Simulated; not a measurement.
```yaml
crystal:
  periodic: [false, false, false]
  atoms:
    - {symbol: B, position_ang: [-3.520234, 1.186664, -0.194184]}
    - {symbol: B, position_ang: [1.187714, -3.519926, -0.185259]}
    - {symbol: B, position_ang: [-1.186998, -1.187157, -0.030797]}
    - {symbol: B, position_ang: [-1.167098, 1.170602, 2.093329]}
    - {symbol: B, position_ang: [1.166161, -1.162776, 2.098203]}
    - {symbol: B, position_ang: [1.187136, 1.187159, -0.034386]}
    - {symbol: B, position_ang: [-1.187838, 3.519120, -0.198810]}
    - {symbol: B, position_ang: [3.520255, -1.187498, -0.187987]}
    - {symbol: P, position_ang: [-2.507283, -0.222841, -1.079853]}
    - {symbol: P, position_ang: [-2.246756, 2.247707, 0.855467]}
    - {symbol: P, position_ang: [-0.219937, -2.508639, -1.075754]}
    - {symbol: P, position_ang: [2.246179, -2.244647, 0.864851]}
    - {symbol: P, position_ang: [0.220538, 2.504746, -1.084691]}
    - {symbol: P, position_ang: [2.507883, 0.218905, -1.079246]}
    - {symbol: P, position_ang: [-0.000231, 0.001896, 1.012617]}
    - {symbol: H, position_ang: [-4.107038, 1.843236, -1.039934]}
    - {symbol: H, position_ang: [-4.255787, 0.582758, 0.573302]}
    - {symbol: H, position_ang: [1.846327, -4.107943, -1.028578]}
    - {symbol: H, position_ang: [0.582123, -4.254387, 0.581956]}
    - {symbol: H, position_ang: [-1.818627, -1.817655, 0.801224]}
    - {symbol: H, position_ang: [-1.906997, 0.457614, 2.754613]}
    - {symbol: H, position_ang: [-0.452823, 1.911875, 2.751701]}
    - {symbol: H, position_ang: [0.451717, -1.901470, 2.759279]}
    - {symbol: H, position_ang: [1.905971, -0.447246, 2.756861]}
    - {symbol: H, position_ang: [1.818324, 1.820618, 0.795718]}
    - {symbol: H, position_ang: [-1.846056, 4.103809, -1.044741]}
    - {symbol: H, position_ang: [-0.582866, 4.256581, 0.566011]}
    - {symbol: H, position_ang: [4.107416, -1.847133, -1.031100]}
    - {symbol: H, position_ang: [4.255488, -0.580924, 0.577698]}
    - {symbol: H, position_ang: [-3.398077, -1.163254, -1.673335]}
    - {symbol: H, position_ang: [-1.897880, 0.236999, -2.282635]}
    - {symbol: H, position_ang: [-3.087775, 3.090247, 1.633748]}
    - {symbol: H, position_ang: [-1.158577, -3.400651, -1.670205]}
    - {symbol: H, position_ang: [0.242515, -1.900691, -2.278271]}
    - {symbol: H, position_ang: [3.086761, -3.084346, 1.646672]}
    - {symbol: H, position_ang: [-0.241047, 1.892273, -2.285244]}
    - {symbol: H, position_ang: [1.159366, 3.394738, -1.681853]}
    - {symbol: H, position_ang: [1.898979, -0.245338, -2.280590]}
    - {symbol: H, position_ang: [3.399083, 1.156976, -1.675817]}
basis:
  gaussian: {orbitals: def2-mTZVPP, fitting: {mean_field: def2-universal-jkfit}}
total_charge: -1
hamiltonian: {xc: {name: HF}}
correlation: {method: mp2, frozen_orbitals: {B: 0}}
output: {forces: true}
```

```sh
$ dft run in.yaml --threads 2 --pin off --events-out ev --progress --plain --max-ram 32768MiB --backend cuda --devices 0, --max-vram 18GiB
```

It prints (some lines left out):

```
Functional definition: HF
Error: "frozen_orbitals" has no count for P
```

(1) What is wrong with this run?

Answers

(1) Frozen orbitals are typed for one element alone, and the program wants a count for each (the count typed has to fit that element's core, too). The program refused the input.

Run time: the calculation behind this (39 atoms in its input) lasted 6.5 s of wall time on one NVIDIA H100 GPU, with 2 threads of AMD EPYC 7R13. The host and GPU were shared with other jobs. The program was a development build.
